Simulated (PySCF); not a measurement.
Isomers of C4HClN2O, mass 127.978 u with the commonest isotopes. Level of theory: wB97X-D/def2-SVPD in PySCF (dipole) on a GFN2-xTB geometry, gas phase. One conformer each, none proved a minimum here; rigid rotors.

Problem. Order these by rotational constant A, largest first.
A. `N#Cc1cc(Cl)on1`
B. `N#CC1=NC=C(Cl)O1`
C. `Clc1nc(C#C)no1`
D. `N#Cc1nc(Cl)co1`

Solution. A (7109 MHz), C (6654 MHz), D (6137 MHz), B (5857 MHz).

Problem. Order these by rotational constant B, largest first.
A. `N#Cc1cc(Cl)on1`
B. `N#CC1=NC(Cl)=CO1`
C. `N#Cc1ncc(Cl)o1`

Solution. C (986.3 MHz), B (962.6 MHz), A (913.9 MHz).

| SMILES | point group | Ia (u·Å²) | Ib (u·Å²) | Ic (u·Å²) | κ | μa (D) | μb (D) | μc (D) |
| --- | --- | --- | --- | --- | --- | --- | --- | --- |
| N#Cc1ncc(Cl)o1 | Cs | 86.29 | 512.42 | 598.71 | -0.94 | 3.98 | 0.82 | 0.00 |
| N#Cc1cc(Cl)on1 | Cs | 71.09 | 553.02 | 624.11 | -0.97 | 3.52 | 1.87 | 0.00 |
| C#Cc1noc(Cl)n1 | Cs | 75.95 | 519.65 | 595.60 | -0.96 | 0.32 | 0.93 | 0.01 |
| N#Cc1nc(Cl)co1 | Cs | 82.35 | 525.04 | 607.39 | -0.95 | 2.76 | 2.98 | 0.00 |

Timing: 4 timed runs behind this (TDDFT wB97X-D/def2-SVPD; inputs of 9 atoms) took 48 to 52 s of wall time each, on one thread (processor not recorded).
